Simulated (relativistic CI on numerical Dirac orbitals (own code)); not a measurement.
**Ac3+: M4,5 absorption edge**

Computed with this model: Dirac-Coulomb-Breit CI, separate exchange-only KLI orbitals for each configuration, QED by a radiative potential, valence Slater integrals scaled by 0.8, multiplet model of core-to-valence dipole absorption; configurations [Xe] 4f14 5d10 6s2 6p6 → [Ar] 3d9 4s2 4p6 4d10 4f14 5s2 5p6 5d10 5f 6s2 6p6; 300 K; Lorentzian 3 eV and Gaussian 0.5 eV FWHM. Energies are those of the free ion, without screening or charge transfer. The branching ratio is the share of the lower-energy edge in the whole absorption, uncertain by about 0.02 where the edges overlap. S is read from ⟨S²⟩ = S(S + 1).

Computed curve for free ion, scaled to 100 at the maximum (points under 2 are left out and the grid is thinned):

```
Energy (eV)  Intensity
     3215.0        2.0
     3215.5        2.2
     3216.5        2.7
     3217.0        3.0
     3217.5        3.4
     3218.0        3.9
     3219.0        5.1
     3219.5        5.9
     3220.0        6.9
     3221.0        9.9
     3221.5       12.2
     3222.0       15.3
     3222.5       19.7
     3223.5       35.2
     3224.0       48.7
     3224.5       67.3
     3225.5      100.0
     3226.0       93.8
     3226.5       74.6
     3227.0       54.7
     3228.0       28.8
     3228.5       21.6
     3229.0       16.7
     3230.0       10.7
     3230.5        8.8
     3231.0        7.3
     3231.5        6.2
     3232.5        4.6
     3233.0        4.0
     3233.5        3.6
     3234.5        2.8
     3235.0        2.5
     3235.5        2.3
     3367.0        2.2
     3367.5        2.5
     3368.0        2.8
     3368.5        3.2
     3369.5        4.4
     3370.0        5.2
     3370.5        6.3
     3371.5        9.6
     3372.0       12.3
     3372.5       16.2
     3373.0       21.9
     3374.0       41.9
     3374.5       55.3
     3375.0       64.1
     3376.0       49.7
     3376.5       36.6
     3377.0       26.3
     3377.5       19.2
     3378.5       11.1
     3379.0        8.7
     3379.5        7.0
     3380.5        4.8
     3381.0        4.1
     3381.5        3.5
     3382.0        3.0
     3383.0        2.3
     3383.5        2.1
```

The ground state has S = 0.00, and the centroid lies at 3284.20 eV.
